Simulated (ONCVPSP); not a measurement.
**Configuration tests for Cd (Z = 48) (ONCV)**

```json
{"Element": "cadmium", "Generator": "ONCVPSP 4.0.1", "Type": "optimised norm-conserving Vanderbilt (ONCV)", "Functional": "PW91", "Relativity": "scalar-relativistic", "Frozen core": "[Ar] 3d10", "Valence charge": "20", "Reference configuration": "4s2 4p6 4d10 5s2", "Partial waves": "4s+5s: rc 1.25 bohr, ncon 3, nbas 7, qcut 7.6 1/bohr, 2 projectors; 4p: rc 1.15 bohr, ncon 4, nbas 8, qcut 9.6 1/bohr, 2 projectors, debl 3.9 Ha; 4d: rc 1.55 bohr, ncon 4, nbas 9, qcut 10.9 1/bohr, 2 projectors, debl 1.4 Ha", "Local potential": "polynomial inside 0.95 bohr (lpopt 5, dvloc0 -1 Ha)", "Core correction": "polynomial model core, fcfact 0.5"}
```

Energies are relative to the spin-unpolarised reference configuration 4s2 4p6 4d10 5s2; without spin polarisation the order of configurations can differ from experiment.

```tsv
valence configuration	charge	ΔE all-electron (eV)	error AE − PS (meV)
4s2 4p6 4d10 5s1	+1	9.346	-1.8
4s2 4p6 4d10 5s0	+2	26.556	-7.0
4s2 4p6 4d9 5s0	+3	64.650	-12
4s2 4p6 4d10 5s1 5p1	0	4.700	-0.9
```

Levels in the configuration 4s2 4p6 4d10 5s0:

| level | all-electron (eV) | pseudo (eV) |
| --- | --- | --- |
| 4s | -124.914 | -124.958 |
| 4p | -85.987 | -86.003 |
| 4d | -30.528 | -30.528 |

Run time: the ONCVPSP run behind this took 5.6 s of wall time on one thread (processor not recorded).
